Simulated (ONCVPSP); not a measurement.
# Transferability test, ONCV potential for U

```json
{"Element": "U (Z = 92)", "Generator": "ONCVPSP 4.0.1", "Type": "optimised norm-conserving Vanderbilt (ONCV)", "Functional": "LDA (Perdew-Wang 92)", "Relativity": "fully relativistic", "Frozen core": "[Xe] 4f14 5d10", "Valence charge": "14", "Reference configuration": "5f3 6s2 6p6 6d1 (charge +2)", "Partial waves": "6s: rc 1.70 bohr, ncon 4, nbas 9, qcut 3.8 1/bohr, 2 projectors, debl 3.9 Ha; 6p: rc 1.85 bohr, ncon 4, nbas 7, qcut 4.2 1/bohr, 2 projectors, debl 2.7 Ha; 6d: rc 4.00 bohr, ncon 3, nbas 8, qcut 3.4 1/bohr, 2 projectors, debl 0.6 Ha; 5f: rc 1.65 bohr, ncon 3, nbas 8, qcut 9.1 1/bohr, 2 projectors, debl 1.7 Ha", "Local potential": "polynomial inside 1.40 bohr (lpopt 5, dvloc0 0 Ha)", "Core correction": "none"}
```

Open shells are filled in proportion to 2j + 1.

Energies are relative to the spin-unpolarised reference configuration 5f3 6s2 6p6 6d1; without spin polarisation the order of configurations can differ from experiment. Not all tests gave a result: 1 of 4 tests not solved or not reliable.

| valence configuration | charge | ΔE all-electron (eV) | error AE − PS (meV) |
| --- | --- | --- | --- |
| 5f3 6s2 6p6 6d1 7s2 | 0 | -19.266 | -120 |
| 5f3 6s2 6p6 6d1 7s1 | +1 | -12.336 | -67 |
| 5f2 6s2 6p6 6d2 7s2 | 0 | -17.300 | -47 |

Note: ghosts flagged at negative energy: s at -21.1 eV, d5/2 at -0.01 eV; GHOST(+) flagged for d3/2 at 21.9 eV, p3/2 at 65.6 eV, p1/2 at 116.4 eV. A true bound ghost makes a file unfit for plane-wave use.

Timing: the ONCVPSP run behind this needed 8.7 s (wall time) on one thread (processor not recorded).
